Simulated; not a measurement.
Results of a calculation; reference values are marked as such.
Correlation energies from several functionals, in hartree. Species: Se4+ [Ar] 3d10 4s2; Og [Rn] 5f14 6d10 7s2 7p6; Gd3+ [Xe] 4f7; Rf11+ [Rn] 5f7. Level of theory: non-relativistic Kohn-Sham, PBE, spin-polarised, spherical densities, point nucleus (a radial shooting solver on a logarithmic mesh with Libxc functionals). Every spin shell is full or empty, so the densities are truly spherical. Functionals are evaluated on that one density, not self-consistently.

functional     Se4+       Og     Gd3+    Rf11+
PW92        -2.8619  -12.886  -6.1721  -10.461
PZ          -2.8592  -12.908  -6.1648  -10.468
PBE         -1.4946  -7.8584  -3.5197  -6.1804
LYP         -1.5123  -6.5808  -3.2249  -5.2678
PW91        -1.6303  -8.3903  -3.7955  -6.6404
AM05        -2.6422  -12.236  -5.7852  -9.9126
OP (B88)    -1.4628  -6.4979  -3.1521  -5.2095
TPSS        -1.4987  -7.8527  -3.5208  -6.1784
SCAN        -1.5050  -7.9069  -3.5449  -6.2293
r2SCAN      -1.5162  -7.9113  -3.5618  -6.2373
B95         -1.8313  -9.8547  -4.3615  -7.8736
Tao-Mo      -1.4306  -7.7220  -3.4251  -6.0703

Cost: 4 timed runs behind this took 0.18 to 0.4 s of wall time each, on one thread (processor not recorded).
